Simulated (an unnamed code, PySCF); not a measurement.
Species: SeCl, net charge 1, singlet state. 
Geometry from a B3LYP-D3(BJ)/def2-TZVP (unnamed code) optimisation:
```xyz
2

Se     0.0000     0.0000    -0.6808
Cl     0.0000     0.0000     1.3615
```
Charge +1, spin multiplicity 1.

Quantity: vertical triplet-singlet gap (E(triplet) - E(singlet); each state is the SCF solution reached for its spin; for the singlet the Hartree-Fock reference is unstable and T1 is 0.028), in kcal/mol. Frozen core in correlated methods unless marked; unrestricted references for open shells; no spin-orbit coupling. Frozen are the shells of the preceding noble gas and the d and f shells that filled before the atom's block. Non-relativistic. CBS marks a two-point X^-3 extrapolation of the correlation energy; Hartree-Fock from the larger set. [CCSD(T)-MP2]/basis is that difference in the basis named.

```tsv
level	program	vertical triplet-singlet gap (kcal/mol)
HF/def2-SVPD	unnamed code	-44.0
SVWN5/def2-TZVPD	unnamed code	[?]
PBE0/def2-TZVPD	unnamed code	-30.3
M06-2X/def2-TZVPD	PySCF	[?]
CAM-B3LYP/def2-TZVPD	unnamed code	-28.3
wB97M-V/def2-TZVPD	unnamed code	-26.5
MP2/def2-SVPD	unnamed code	[?]
MP2/def2-TZVPPD	unnamed code	-28.3
MP2/def2-QZVPPD	unnamed code	-27.2
MP2/CBS(def2-TZVPPD,def2-QZVPPD)	unnamed code	-26.5
RI-MP2/def2-QZVPPD	unnamed code	-27.2
RI-MP2/CBS(def2-TZVPPD,def2-QZVPPD)	unnamed code	-26.5
SCS-MP2/def2-QZVPPD	unnamed code	-24.1
CCSD/def2-SVPD	unnamed code	-29.4
CCSD/def2-TZVPPD	unnamed code	-27.5
CCSD/def2-QZVPPD	unnamed code	[?]
CCSD/CBS(def2-TZVPPD,def2-QZVPPD)	unnamed code	-26.5
CCSD(T)/def2-SVPD	unnamed code	[?]
CCSD(T)/def2-TZVPPD	unnamed code	-24.9
RI-MP2/CBS(def2-TZVPPD,def2-QZVPPD)+[CCSD(T)-MP2]/def2-SVPD	unnamed code	-22.9
CCSD(T)/CBS(def2-TZVPPD,def2-QZVPPD)	unnamed code	-23.9
```

Q: What belongs in the gaps?

A: 
- SVWN5/def2-TZVPD, vertical triplet-singlet gap (kcal/mol): -24.7
- M06-2X/def2-TZVPD, vertical triplet-singlet gap (kcal/mol): -30.0
- MP2/def2-SVPD, vertical triplet-singlet gap (kcal/mol): -30.4
- CCSD/def2-QZVPPD, vertical triplet-singlet gap (kcal/mol): -26.9
- CCSD(T)/def2-SVPD, vertical triplet-singlet gap (kcal/mol): -26.8
